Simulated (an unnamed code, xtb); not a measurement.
# Relative energy of two isomers of C3H5BeF

Structure I is `C=[C](C)[Be][F]`, a singlet and structure II is `C/C=[CH]\[Be][F]`, a singlet. Both are isolated molecules in the gas phase, relaxed with r2SCAN-D4/def2-SVP.

I (Å):

```yaml
atoms:
  - { symbol: C, position_ang: [-0.9686, 0.9420, -0.1430] }
  - { symbol: C, position_ang: [-1.4097, -0.4645, -0.4616] }
  - { symbol: C, position_ang: [-1.3744, -0.9064, -1.7382] }
  - { symbol: Be, position_ang: [-1.9582, -1.5610, 0.6723] }
  - { symbol: F, position_ang: [-2.4207, -2.5053, 1.5814] }
  - { symbol: H, position_ang: [-0.1317, 0.9478, 0.5770] }
  - { symbol: H, position_ang: [-0.6443, 1.4904, -1.0439] }
  - { symbol: H, position_ang: [-1.7801, 1.5204, 0.3321] }
  - { symbol: H, position_ang: [-1.6846, -1.9202, -2.0232] }
  - { symbol: H, position_ang: [-1.0301, -0.2687, -2.5680] }
```

II (Å):

```yaml
atoms:
  - { symbol: C, position_ang: [-1.8920, 0.2601, 0.5154] }
  - { symbol: C, position_ang: [-1.5603, 0.4930, -0.7740] }
  - { symbol: C, position_ang: [-0.8560, -0.4654, -1.6799] }
  - { symbol: Be, position_ang: [-1.5593, -1.1599, 1.3093] }
  - { symbol: F, position_ang: [-1.2812, -2.3496, 1.9762] }
  - { symbol: H, position_ang: [-2.4089, 1.0954, 1.0141] }
  - { symbol: H, position_ang: [-1.8118, 1.4601, -1.2397] }
  - { symbol: H, position_ang: [-0.6203, -1.4201, -1.1787] }
  - { symbol: H, position_ang: [0.0892, -0.0367, -2.0566] }
  - { symbol: H, position_ang: [-1.4654, -0.6914, -2.5725] }
```

Energies in hartree; the thermal terms are from r2SCAN-D4/def2-SVP harmonic frequencies (ideal gas, rigid rotor, one conformer each, 298.15 K, 1 atm) and include the zero-point energy:

|  | I | II |
| --- | --- | --- |
| E, CCSD(T)/def2-SVP | −231.155212 | −231.158401 |
| E, MP2/def2-SVP | −231.097331 | −231.100575 |
| E, MP2/def2-TZVPP | −231.562122 | −231.565565 |
| zero-point energy | 0.073823 | 0.074144 |
| H(298 K) − E | 0.080885 | 0.081091 |
| G(298 K) − E | 0.044355 | 0.044724 |

**Question.** Correct the CCSD(T) difference for the basis set by the MP2 change, then work out ΔE, ΔE₀, ΔH and ΔG for I → II in kcal/mol (1 Eh = 627.51 kcal/mol) and the equilibrium ratio [II]/[I].

**Answer.** 1. Differences II − I: CCSD(T) −0.003189, MP2 in the small set −0.003244, MP2 in the large set −0.003443 Eh.
2. ΔE = −0.003189 + (−0.003443 − (−0.003244)) = −0.003388 Eh = −2.13 kcal/mol.
3. ΔE₀ = ΔE + ΔZPE = −0.003388 + (+0.000321) Eh = −1.92 kcal/mol.
4. ΔH = ΔE + (+0.000206) Eh = −2.00 kcal/mol.
5. ΔG = ΔE + (+0.000369) Eh = −1.89 kcal/mol, so ΔS = (ΔH − ΔG)/T = −1.4 J/(mol K).
6. kT = 0.9442 mEh, so K = [II]/[I] = exp(−ΔG/kT) = exp(+3.20) ≈ 24.

Structure II is favoured at this temperature. An error of 1 kcal/mol in ΔG would change K by a factor of 5.4. Mirror images and further conformers aren't counted.

As drawn, both hold the same kinds of bond in the same numbers.

Other levels gave ΔE = −2.7 (GFN2-xTB); −1.9 (HF/STO-3G, GFN2-xTB geometries); −3.2 (r2SCAN-D4/def2-SVP//GFN2-xTB); −3.0 (r2SCAN-D4/def2-SVP); −2.8 (HF/def2-SVP); −2.0 (MP2/def2-SVP); −2.0 (CCSD(T)/def2-SVP) kcal/mol. The correlated steps freeze 4 core orbitals; the last core shell of Be is correlated, in a basis made for valence electrons. Programs: unnamed code, xtb 6.7.1.

Wall time of the runs with 10 atoms in the input: unnamed code (12 runs), 0.18 to 98 s each. They ran on 2 threads of Arm Neoverse V1. Each time covers all that its run computed. The hosts were shared, and the unnamed code was a development build.
